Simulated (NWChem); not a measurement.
System: BH$_{5}$S; SMILES of its parts B.S

NWChem input:

```
start job
memory heap 200 mb stack 900 mb global 1100 mb
geometry units angstroms noautosym nocenter noautoz
  B     -0.000234    -1.459283     0.007726
  H      1.014283    -1.673492     0.620853
  H     -1.018787    -1.673096     0.614280
  H      0.003499    -1.737669    -1.160703
  S     -0.000018     0.612592     0.059784
  H      0.983973     0.957951    -0.799299
  H     -0.978295     0.958292    -0.805659
end
basis spherical
  * library pcsseg-2
end
dft
  xc pbe0
  iterations 150
end
property
  shielding 5 1 2 4 5 6
  efieldgrad
end
task dft property
```

Geometry: optimised at B3LYP/6-31G* (spherical d).

GIAO values for the isolated, static molecule; σ is the absolute isotropic shielding, δ = σ(reference) − σ with the isolated reference molecule computed at the same levels (11B: boron trifluoride, 1H: tetramethylsilane).

Atoms are numbered as in the input.

Question: Predict the main results of this run. (PBE0/pcSseg-2, GIAO.) Quantities: δ B1 (ppm); δ H2 (rotor mean) (ppm); σ S5 (ppm); δ H6 (ppm).

Answer: 
```
Quantity                 Result
-----------------------  ------
δ B1 (ppm)                -32.9
δ H2 (rotor mean) (ppm)    2.42
σ S5 (ppm)                600.1
δ H6 (ppm)                 2.90
```
